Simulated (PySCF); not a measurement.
**Dipole response of Th⁷⁶⁺ (thorium, charge +76)**

[Ne] 3s2 3p2, high-spin 3P determinant. Computed with PySCF 2.14 in an uncontracted even-tempered set (16 s from 26 bohr⁻², ratio 2.5; 12 p from 34 bohr⁻², ratio 2.5; 4 d from 130 bohr⁻², ratio 2.7; 4 f from 190 bohr⁻², ratio 2.7), with scalar relativity by spin-free X2C-1e. Coupled (time-dependent) response in atomic units; α is the mean over directions.

| method | mean α (bohr³) | α xx, yy, zz | C₆ (like pair) | S(−4) |
| --- | --- | --- | --- | --- |
| UHF | 0.0006680 | 0.0008660, 0.0005690, 0.0005690 | 1.451e-05 | 4.567e-07 |
| PBE0 | 0.0006628 | 0.0008603, 0.0005641, 0.0005641 | 1.435e-05 | 4.503e-07 |

S(−4) is the Cauchy moment in α(ω) = α(0) + S(−4) ω² + …

Spin-orbit coupling is absent.

α(iu) at PBE0:

```tsv
u (hartree)	α(iu) (bohr³)
0	0.0006628
4.00	0.0006557
8.00	0.0006354
16.0	0.0005666
24.0	0.0004829
32.0	0.0004036
40.0	0.0003365
60.0	0.0002222
80.0	0.0001587
120	9.820e-05
200	5.641e-05
```

For an ion, C₆ is the dispersion term alone; charge-induced terms of lower order in 1/R come first.

The components differ because the open shell of this determinant is not spherical; for a pure term their mean is the scalar polarisability.

Spin-orbit coupling is strong in this species (close to jj coupling), so the high-spin LS determinant is a model state, not a physical level.
